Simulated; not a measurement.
Starting geometry of a relaxation: [trisilane]+ (intended: bonds 8 H–Si, 2 Si–Si), all coordinates scaled by 1.25.

```xyz
11

Si     2.2971     0.8953    -0.0520
Si     0.2274    -1.1280    -0.1283
Si    -2.4604    -0.0859     0.1440
H      4.0069     0.2661    -0.2218
H      2.0674     2.1248    -1.3899
H      2.2481     1.8301     1.5222
H      0.5414    -2.3902     1.1750
H      0.3638    -2.1006    -1.6856
H     -2.8412     1.1125    -1.1876
H     -2.6604     0.8178     1.7245
H     -3.7900    -1.3419     0.0995
```
Charge +1, spin multiplicity 2.

Method: PBE-D3(BJ)/def2-TZVP, unrestricted.

After 14 energy evaluations the energy has fallen by 148.8 kcal/mol and the intended bonds are there. Against the start: Newly counted as bonds: Si1–Si2 (2.90 → 2.45 Å), Si1–H4 (1.83 → 1.50 Å), Si1–H5 (1.83 → 1.48 Å), Si1–H6 (1.83 → 1.48 Å), Si2–Si3 (2.90 → 2.45 Å), Si2–H7 (1.84 → 1.49 Å), Si2–H8 (1.84 → 1.49 Å), Si3–H9 (1.83 → 1.48 Å), and likewise Si3–H10 and Si3–H11. The end point (C2v): first-order saddle, 69i cm⁻¹. The lowest imaginary mode moves mainly H10, H5, H9, H6, H4. The symmetry of the start probably held the run here.
Displaced along the imaginary mode, the structure relaxes by a further 0.18 kcal/mol and now the bonds are those of the previous point (now against before: another conformation, H–Si–Si–Si torsions 43/81/161° against 63/180°). The end point (C2): minimum.

Final geometry:
Bond lengths (Å): Si1–Si2 2.451, Si1–H4 1.500, Si1–H5 1.486, Si1–H6 1.485, Si2–Si3 2.451, Si2–H7 1.487, Si2–H8 1.487, Si3–H9 1.485, Si3–H10 1.486, Si3–H11 1.500; angles (°): Si2–Si1–H4 94.9, Si2–Si1–H5 109.5, Si2–Si1–H6 104.6, H4–Si1–H5 114.1, H4–Si1–H6 115.6, H5–Si1–H6 115.4, Si1–Si2–Si3 83.8, Si1–Si2–H7 112.0, Si1–Si2–H8 115.0, Si3–Si2–H7 115.0, Si3–Si2–H8 112.0, H7–Si2–H8 115.3, Si2–Si3–H9 104.6, Si2–Si3–H10 109.5, Si2–Si3–H11 94.9, H9–Si3–H10 115.4, H9–Si3–H11 115.6, H10–Si3–H11 114.1.

At the end point <S²> = 0.75. Bonds are judged by distance (1.2 times the sum of covalent radii, 1.32 for bridging hydrogen, 1.5 where pieces are held stiffly; atoms across a flat four-ring of two O, N, S or halogen bridges, and doubly bridged s-block atoms, are not joined).
